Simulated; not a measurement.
All-electron atom: the lead ion Pb66+ in [Ne] 3s2 3p3.5 4s0.5 (fractional occupations, a model configuration).

Method: Dirac Kohn-Sham, exchange-only PBE, spin-unpolarised, spherical densities, finite nucleus; open shells fill j = l - 1/2 first; Fermi nuclear charge, rms radius 5.5012 fm; computed with a radial shooting solver on a logarithmic mesh with Libxc functionals.

Energy parts (eV):
total: -428699.08
kinetic: 517957.61
electron-nucleus: -981358.36
Hartree: 39878.10
exchange: -5176.43

Orbitals (lengths in bohr, moments of r in powers of bohr; <r^-3> diverges for s and p1/2):
| orbital | occ. | eigenvalue (eV) | <r^-3> |
|---|---|---|---|
| 1s1/2 | 2 | -93504.32 | - |
| 2s1/2 | 2 | -21091.74 | - |
| 2p1/2 | 2 | -20539.82 | - |
| 2p3/2 | 4 | -18304.29 | 23950 |
| 3s1/2 | 2 | -8406.825 | - |
| 3p1/2 | 2 | -8201.291 | - |
| 3p3/2 | 1.5 | -7607.036 | 6822 |
| 3d3/2 | 0 | -7337.447 | 1236 |
| 3d5/2 | 0 | -7200.771 | 1010 |
| 4s1/2 | 0.5 | -4448.068 | - |
| 4p1/2 | 0 | -4359.226 | - |
| 4p3/2 | 0 | -4126.408 | 2747 |
| 4f5/2 | 0 | -3869.122 | 133.2 |
| 4f7/2 | 0 | -3846.642 | 126.7 |
| 5s1/2 | 0 | -2744.656 | - |

The highest occupied level is 4s1/2 at -4448.1 eV. The configuration is held as typed, so some empty levels lie below it. The electron density at the nucleus is 2.742e+06 e/bohr^3. The density falls to 0.001 e/bohr^3 at r = 0.68 bohr.

The run behind this took 0.1 s (wall time) on one thread of Intel Xeon Platinum 8259CL. The host was shared with other jobs, which can slow a run.
